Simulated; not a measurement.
The numbers below are computed, except where a source is named.
Species: Au4+. Configuration: [Kr] 4d10 4f14 5s1.75 5p6 5d7 6p0.25 (fractional occupations, a model configuration). Code: a radial shooting solver on a logarithmic mesh with Libxc functionals. Model: scalar-relativistic Kohn-Sham, PW91, spin-polarised, spherical densities, finite nucleus; open shells are filled with parallel spins first (spin-orbit coupling, left out, can overturn this in heavy ions); Fermi nuclear charge, rms radius 5.4371 fm.

Normalised radial functions P(r) = r R(r), r in bohr:

```
   r/bohr * 5d down, o 6p up (the largest magnitude, 0.96, reaches the edge; | marks zero, & curves that meet)
 0.002112                             &
 0.002839                             &
 0.003848                             &
 0.005173                             &
 0.007011                             *o
 0.009426                             *o
  0.01277                             * o
  0.01717                             * o
  0.02328                             |* o
  0.03129                             | *o
  0.04207                             |  &
  0.05702                             | o  *
  0.07666                            o|       *
   0.1039                         o   |        *
   0.1397                        o    |      *
   0.1893                           o *
   0.2545                     *       |   o
    0.345                *            |      o
   0.4638                     *       | o
   0.6286                      o      |     *
   0.8451                  o          |                    *
    1.145                         o   |                          *
     1.54                             |         o            *
     2.07                             |             *     o
    2.806                             |     *            o
    3.772                             |*        o
    5.112                             *  o
    6.873                             &
```

5d down: eigenvalue -55.119 eV, 2 radial nodes at r = 0.193, 0.558 bohr, <r> = 1.37 bohr, 90 % of the charge inside 2.05 bohr. 6p up: eigenvalue -34.809 eV, 4 radial nodes at r = 0.0726, 0.209, 0.500, 1.25 bohr, <r> = 2.55 bohr, 90 % of the charge inside 3.63 bohr.

Timing: the run behind this took 0.31 s of wall time on one thread of Arm Neoverse V2. The host was shared with other jobs.
